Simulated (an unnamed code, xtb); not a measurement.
# Ligand exchange: C3H7F + BH(CH3)I → C2H4FI + BH(CH3)2

Species: C3H7F (2-fluoropropane) `CC(C)F`, singlet; BH(CH3)I, singlet; C2H4FI `CC(F)I`, singlet; BH(CH3)2, singlet. The partners trade CH3 for I: C–CH3 and B–I bonds give way to C–I and B–CH3.

Shapes, held fixed at every level: PBE0-D4/def2-TZVP. Programs: unnamed code, xtb 6.7.1, xtb 6.7.1 later snapshot. The zero-point and thermal change to 298 K, harmonic and unscaled (PBE0-D4/def2-TZVP), is -5.2 kJ/mol.

| level | kind | ΔH(298 K) (kJ/mol) | less CCSD(T)/def2-TZVPP |
| --- | --- | --- | --- |
| GFN2-xTB | semi-empirical | +139.1 | +49.1 |
| HF/def2-SVP | Hartree–Fock | +107.4 | +17.4 |
| B3LYP-D4/def2-TZVPP | global hybrid | +79.5 | -10.5 |
| PBE0-D4/def2-TZVPP | global hybrid | +85.0 | -5.0 |
| r2SCAN0-D4/def2-TZVPP | global hybrid | +87.9 | -2.1 |
| MP2/def2-TZVPP | perturbation theory | +91.7 | +1.7 |
| CCSD(T)/def2-SVP | coupled cluster or CI | +104.0 | +14.0 |
| CCSD/def2-TZVPP | coupled cluster or CI | +91.3 | +1.3 |
| CCSD(T)/def2-TZVPP | coupled cluster or CI | +90.0 | 0.0 |

The highest level, CCSD(T)/def2-TZVPP, gives ΔH(298 K) = +90.0 kJ/mol; the levels span +79.5 to +139.1. The column of differences is taken from that level and isn't an error. No measured value is set beside it here. For atoms past krypton def2 sets carry core potentials with scalar relativity. Outer-core shells of I are correlated in most correlated rows, in sets that cover them unevenly.

Timing: 43 timed runs behind this, on 1 to 2 threads of various AMD EPYC, Arm Neoverse and Intel Xeon processors (where recorded). Among them: PBE0-D4/def2-TZVP vibrational analysis in the unnamed code (4 runs, 7 to 11 atoms), 51 s to 2.4 min each on 2 threads. Some hosts were shared with other jobs. The unnamed code was a development build.
